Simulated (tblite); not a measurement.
Species: C7H11P.
InChI=1S/C7H11P/c1-3-8(2)6-4-5-7-8/h3-7H,1-2H3

Calculated harmonic vibrations of the isolated species, GFN2-xTB (tblite), most abundant isotopes, no scaling. Errors from tens to a few hundred cm⁻¹ against measured bands are possible.

Harmonic wavenumbers (cm⁻¹): 68.0, 124.9, 127.3, 154.8, 180.6, 190.2, 273.1, 318.1, 370.6, 475.6, 501.6, 651.4, 687.0, 710.4, 712.4, 740.1, 778.5, 787.3, 829.6, 857.1, 865.4, 868.8, 884.0, 1002.5, 1014.4, 1024.0, 1078.0, 1087.0, 1094.0, 1226.6, 1263.7, 1287.5, 1313.8, 1401.4, 1415.3, 1426.4, 1474.7, 1489.1, 1504.9, 1577.8, 2922.1, 2940.6, 2993.9, 2997.9, 3002.5, 3009.1, 3011.1, 3075.4, 3082.9, 3091.7, 3106.1.

A = 3107, B = 1247, C = 1218 MHz; mass 126.060 u (most abundant isotopes); point group C1, symmetry number 1.

What is the zero-point energy?

½Σν̃ = 33536 cm⁻¹ = 95.88 kcal/mol.

Entropy at 298.15 K, 1 bar (ideal gas, RRHO, classical rotation)?

Translation 40.43, rotation 28.61, vibration 26.21: S = 95.3 cal/(mol K).

And Cp and H(298.15 K) − H(0)?

Cp = 38.33 cal/(mol K), of which vibrations give 30.38 (their classical limit is 51 R = 101.3); H(298.15 K) − H(0) = 6.73 kcal/mol without the zero-point energy, 4.36 from vibrations.

How do the functions run with temperature in this model?

| T (K) | S (cal/(mol K)) | Cp (cal/(mol K)) | H − H(0) (kcal/mol) | G − H(0) (kcal/mol) | ln q(vib) |
| --- | --- | --- | --- | --- | --- |
| 100 | 66.8 | 18.0 | 1.22 | -5.46 | 1.12 |
| 200 | 82.2 | 27.7 | 3.50 | -12.95 | 3.44 |
| 300 | 95.5 | 38.5 | 6.80 | -21.85 | 5.88 |
| 500 | 119.9 | 57.3 | 16.50 | -43.43 | 10.89 |
| 800 | 150.9 | 74.6 | 36.53 | -84.21 | 18.27 |
| 1000 | 168.4 | 82.1 | 52.24 | -116.18 | 22.88 |

q(vib) and H(0) count from the zero-point level.

Which modes carry the vibrational entropy at 298.15 K?

68.0 cm⁻¹: 4.21; 124.9 cm⁻¹: 3.02; 127.3 cm⁻¹: 2.99; 154.8 cm⁻¹: 2.61; 180.6 cm⁻¹: 2.32; 190.2 cm⁻¹: 2.23 cal/(mol K); the other 45 give 8.83 together.

Hindered rotation and anharmonicity are outside this model. The structure is chiral; the term R ln 2 for an equal mix with its mirror image is left out.

The run took 0.8 s of wall time on Arm Neoverse V1, one thread, no GPU, on a shared host. This covers the Hessian and the dipole derivatives.
